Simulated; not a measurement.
Species: Pd V. Configuration: [Kr] 4d6 (the NIST ground configuration).

All-electron calculation, Dirac Kohn-Sham, LDA (Slater exchange, Perdew-Wang correlation), spin-unpolarised, spherical densities, finite nucleus; open shells are shared between the two j in proportion to 2j + 1; Fermi nuclear charge, rms radius 4.5318 fm. Program: a radial shooting solver on a logarithmic mesh with Libxc functionals.

Energy parts (hartree):
| part | energy |
|---|---|
| total | -5037.87117 |
| kinetic | 5260.78033 |
| electron-nucleus | -12126.10856 |
| Hartree | 1964.83807 |
| exchange-correlation | -137.38102 |

Orbitals (lengths in bohr, moments of r in powers of bohr; <r^-3> diverges for s and p1/2; r(max) is where P^2 peaks):
| orbital | occ. | eigenvalue (hartree) | <r^-3> | <1/r> | r(max) | small-component weight |
|---|---|---|---|---|---|---|
| 1s1/2 | 2 | -888.6245 | - | 48.19 | 0.02068 | 2.83e-02 |
| 2s1/2 | 2 | -131.6360 | - | 11.08 | 0.1171 | 5.90e-03 |
| 2p1/2 | 2 | -122.3383 | - | 11.06 | 0.09052 | 5.92e-03 |
| 2p3/2 | 4 | -116.4899 | 3248 | 10.42 | 0.09470 | 5.69e-03 |
| 3s1/2 | 2 | -25.51073 | - | 3.857 | 0.3424 | 1.64e-03 |
| 3p1/2 | 2 | -21.83721 | - | 3.766 | 0.3286 | 1.59e-03 |
| 3p3/2 | 4 | -20.81675 | 575.8 | 3.610 | 0.3385 | 1.53e-03 |
| 3d3/2 | 4 | -14.28762 | 87.81 | 3.445 | 0.2802 | 1.42e-03 |
| 3d5/2 | 6 | -14.08379 | 82.88 | 3.404 | 0.2830 | 1.40e-03 |
| 4s1/2 | 2 | -5.25577 | - | 1.489 | 0.8463 | 4.25e-04 |
| 4p1/2 | 2 | -4.09588 | - | 1.376 | 0.8843 | 3.73e-04 |
| 4p3/2 | 4 | -3.92096 | 98.85 | 1.328 | 0.9085 | 3.56e-04 |
| 4d3/2 | 2.4 | -2.12529 | 10.23 | 1.063 | 1.035 | 2.41e-04 |
| 4d5/2 | 3.6 | -2.10207 | 9.599 | 1.052 | 1.045 | 2.37e-04 |
| 5s1/2 | 0 | -1.54722 | - | 0.5924 | 2.047 | 9.60e-05 |
| 5p1/2 | 0 | -1.24824 | - | 0.5276 | 2.280 | 7.98e-05 |
| 5p3/2 | 0 | -1.21868 | 16.89 | 0.5155 | 2.333 | 7.75e-05 |

The highest occupied level is 4d5/2 at -57.200 eV. For comparison, the ionisation energy in NIST's Atomic Spectra Database is 61 eV (theoretical). In exact Kohn-Sham theory the highest level is minus the ionisation energy, but local and semilocal functionals leave it too shallow, through self-interaction and a potential that decays too fast; potentials with the right tail come closer. The electron density at the nucleus is 1.322e+05 e/bohr^3. The density falls to 0.001 e/bohr^3 at r = 2.94 bohr. Summed over all electrons, <r^2> = 22.98 bohr^2, which gives a Langevin (diamagnetic) susceptibility term of -18.2 x 10^-6 cm^3/mol.

Run on one thread of a shared host, so times are rough (Arm Neoverse V2): 0.11 s of CPU time, 0.11 s wall, 14 iterations on 2189 mesh points.

Beside tabulated values, note that spin-unpolarised runs miss the spin-polarisation part of the exchange energy of open shells.
